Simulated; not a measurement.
Reactions of C₂H₄SSe (`CC(=S)[SeH]`).

Isolated molecules relaxed with PBE0-D4/def2-TZVP; ΔE leaves out vibrations. CBS: MP2 limit from def2 TZ/QZ plus the TZ coupled-cluster correction, frozen cores. This one scheme is used for every species. def2 core potentials past Kr. For In, Se outer-core shells are correlated without core-valence functions, which leaves a few kJ/mol of doubt a bond. Scalar relativity is left out up to krypton. One conformer a species, not always the lowest.

(1) Order these by ΔE at CCSD(T)/CBS, lowest first. (An estimate is asked.)
A. `CC(=S)[SeH]` + `[F][InH][F]` → `[F][In]([F])[SeH]` + `CC=S`
B. `CC(=S)[SeH]` + `OC=S` → `OC(=S)[SeH]` + `CC=S`
C. `CC(=S)[SeH]` + `C[SiH2]C(N)F` → `NC(F)[SeH]` + `C[SiH2]C(C)=S`
D. `CC(=S)[SeH]` + `OC(F)[SiH3]` → `OC(F)([SiH3])[SeH]` + `CC=S`
E. `CC(=S)[SeH]` + `[SiH3][SiH3]` → `[SiH3][SiH2][SeH]` + `CC=S`
F. `CC(=S)[SeH]` + `C[SiH2]B(F)F` → `FB(F)[SeH]` + `C[SiH2]C(C)=S`

Largest T1 diagnostic: 0.018, for `OC=S`.

## Answers

(1) A (-116.2 kJ/mol), F (-90.8 kJ/mol), E (-76.8 kJ/mol), B (-6.8 kJ/mol), C (+19.5 kJ/mol), D (+29.1 kJ/mol).

Wall times of runs on species here (4 to 13 atoms): PBE0-D4/def2-TZVP relaxation (15 runs), 6 to 52 s each; PBE0-D4/def2-TZVP vibrational analysis (12 runs), 20 s to 3.2 min each. They ran on 2 to 4 threads of various AMD EPYC, Arm Neoverse and Intel Xeon processors (where recorded). Some hosts were shared with other jobs. The program was a development build.
